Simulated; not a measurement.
Calculation: PBE-D3(BJ)/def2-SVP. Isolated molecules, 0 K electronic values unless said otherwise. One relaxed conformer stands for a flexible species; it need not be the lowest.  In the def2 sets, heavy atoms carry core potentials.

Reference species: [(CF3Sn)12O14(OH)6]2+ (charge +2, multiplicity 1).

```yaml
vertical electron affinity (Delta-SCF): 7.70 eV
HOMO–LUMO gap: 2.98 eV
```

Changed species: [(CH2=CHSn)12O14(OH)6]2+ (R = CH2=CH; the reference has R = CF3).

Task: What does the change do to the vertical electron affinity (Delta-SCF) and HOMO–LUMO gap?

Result: the vertical electron affinity (Delta-SCF) drops by 1.55 eV, to 6.15 eV; the HOMO–LUMO gap rises by 0.44 eV, to 3.42 eV.
